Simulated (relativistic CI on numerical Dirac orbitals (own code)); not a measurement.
Computed by Dirac-Coulomb-Breit CI, KLI orbitals optimised for each configuration, QED by a radiative potential, unscaled Slater integrals (own radial code, finite nucleus).

The strongest absorption lines from the ground level of an ion, among the configurations computed and to levels below about 9960 eV (vacuum wavelength in Å, gf): 1.4486 (0.063), 1.7177 (1.3), 1.7682 (0.14), 1.8149 (4.2), 1.9458 (4.4), 2.2612 (0.12), 2.3181 (0.77), 2.5548 (0.3).

Task: Which ion is it?
A. Mc LXXXVIII
B. Md LXXIV
C. Mc LXXXVI
D. Mc XC

Result: A. Mc LXXXVIII has 28 electrons and the ground level 3p⁶3d¹⁰ ¹S0; the strongest line goes to 3p⁶3d⁹4f ¹P°1. The pattern of lines fixes the number of electrons, and along that sequence the line energies rise steadily with the charge (about as its square where n changes within one kind of shell, about linearly where n is kept but much faster in heavy ions where fine structure, which grows about as Z⁴, sets the gap, and irregularly where shells cross), which fixes Z. Configurations outside the model, such as inner-shell arrays, can give stronger lines. At this charge energies of transitions that change n are usually good to better than 1 %, and those within a shell (Δn = 0) to a few per cent.

LS names give the leading component of a level, which can be under half, so a name can repeat, a term be missing and a line seem to break the LS rules.

The calculation behind this took 0.85 s of wall time on one thread (processor not recorded).
